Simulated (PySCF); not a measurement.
**Computed structure and properties of ThO2(N2)5**

System: ThO2(N2)5 (singlet); start: displaced along the imaginary mode (Cs). Method: PySCF 2.14.0, RKS BP86, Th Stuttgart RSC 1997 with ECP60, O def2-SVP, N def2-SVP; non-relativistic Hamiltonian with scalar-relativistic core potentials where named; density fitting; no spin-orbit coupling.

Input of the relaxation:

```python
mol = gto.M(atom='''
Th     0.02583    -0.01352    -0.00000
O     -0.22149     0.11594     1.93294
O     -0.22149     0.11594    -1.93294
N      2.83329    -0.01495    -0.00000
N      3.94944    -0.00353    -0.00000
N      0.90678     2.68804    -0.00000
N      1.22794     3.75508    -0.00000
N     -2.29432     1.67274     0.00000
N     -3.19638     2.32370     0.00000
N     -2.27873    -1.69120     0.00000
N     -3.19255    -2.32782     0.00000
N      0.89708    -2.68819     0.00000
N      1.22549    -3.75473     0.00000''',
    basis={'Th': 'Stuttgart RSC 1997', 'O': 'def2-SVP', 'N': 'def2-SVP'},
    ecp={'Th': 'Stuttgart RSC 1997'},
    charge=0, spin=0)
mf = dft.RKS(mol, xc='B88,P86')
mf.grids.atom_grid = (50, 194)  # f atoms: unpruned, at least (60, 302)
mf = mf.density_fit()  # fitting sets: Th AutoAux, O def2-universal-JKFIT, N def2-universal-JKFIT
mf.conv_tol = 1e-08; mf.max_cycle = 55
mf.kernel(dm0)  # dm0: converged density of the start geometry
# quasi-Newton relaxation in Cartesian coordinates to a largest gradient under 0.00045 Eh/bohr, steps kept in the point group
```

Run from Python with OMP_NUM_THREADS=4; the lines above give its settings. Where DIIS fails, smearing, a level shift and second-order steps follow.
It took 3.8 min on 4 threads of Arm Neoverse V1, on a shared host, from the converged density of the start.

Course of the relaxation:

```csv
step,energy above end (eV),largest force component within the symmetry (eV/Å)
0,0.0157,0.548
1,0.0056,0.144
2,0.0049,0.176
3,0.0043,0.042
4,0.0038,0.065
5,0.0019,0.181
6,0.0012,0.149
7,0.0007,0.071
8,0.0006,0.033
9,0.0005,0.058
10,0.0002,0.079
11,0.0001,0.066
12,0.0000,0.017
```

Relaxed geometry (Cs):

```xyz
13

Th    0.0212   -0.0239    0.0000
O    -0.2303    0.2360    1.8998
O    -0.2303    0.2360   -1.8998
N     2.8356   -0.0557    0.0000
N     3.9514   -0.0660    0.0000
N     0.9507    2.6857    0.0000
N     1.2612    3.7546    0.0000
N    -2.3472    1.6338    0.0000
N    -3.2436    2.2934    0.0000
N    -2.2601   -1.7281    0.0000
N    -3.1831   -2.3513    0.0000
N     0.8888   -2.6897    0.0000
N     1.2465   -3.7473    0.0000
```

| contact | Å |
| --- | --- |
| Th1–O2 (O) | 1.934 |
| Th1–O3 (O) | 1.934 |
| Th1–N4 (N2) | 2.815 |
| Th1–N6 (N2) | 2.865 |
| Th1–N8 (N2) | 2.891 |
| Th1–N10 (N2) | 2.848 |
| Th1–N12 (N2) | 2.803 |

On the finer grid (75, 302):

```json
{
 "HOMO": "-4.61 eV",
 "LUMO": "-3.77 eV",
 "Dipole about the centre of mass": "1.58 D",
 "Set of Mulliken populations of Th1 outside the core potential": "s 4.15, p 12.30, d 11.76, f 1.44",
 "D3(BJ) dispersion energy (not in the energies)": "-0.777 eV"
}
```

| atom | Mulliken (e) | Löwdin (e) | spin (e) |
| --- | --- | --- | --- |
| Th1 | 0.36 | -1.85 | 0.00 |
| O2 | -0.39 | 0.06 | 0.00 |
| O3 | -0.39 | 0.06 | 0.00 |
| N4 | 0.07 | 0.22 | 0.00 |
| N5 | 0.00 | 0.12 | 0.00 |
| N6 | 0.10 | 0.23 | 0.00 |
| N7 | 0.00 | 0.12 | 0.00 |
| N8 | 0.10 | 0.24 | 0.00 |
| N9 | 0.00 | 0.11 | 0.00 |
| N10 | 0.09 | 0.23 | 0.00 |
| N11 | 0.00 | 0.12 | 0.00 |
| N12 | 0.07 | 0.22 | 0.00 |
| N13 | 0.00 | 0.12 | 0.00 |

The gap is small, and the closed shell wasn't tested for a lower spin-broken solution.

No frequency check is given for this geometry.

Rigid scan of O along the line from its metal:

| distance to O2 (Å) | energy (eV) |
| --- | --- |
| 1.63 | 2.029 |
| 1.73 | 0.764 |
| 1.83 | 0.164 |
| 1.93 | 0.000 |
| 2.03 | 0.122 |
| 2.13 | 0.425 |
| 2.23 | 0.839 |
| 2.38 | 1.561 |

Taking off one N2 (charge 0, singlet; the rest: singlet) in vacuum, both parts rigid, costs 0.28 eV; the small basis without counterpoise inflates it.

Rigid scan of N2 along the line from its metal:

(distance to N4 (Å), energy (eV)): (2.51, 0.130), (2.61, 0.049), (2.71, 0.011), (2.81, 0.000), (2.91, 0.006), (3.01, 0.022), (3.21, 0.064), (3.51, 0.124), (3.91, 0.177), (4.41, 0.212)

One start shape was tried, so this needn't be the lowest isomer.

No other spin state of this charge was computed.
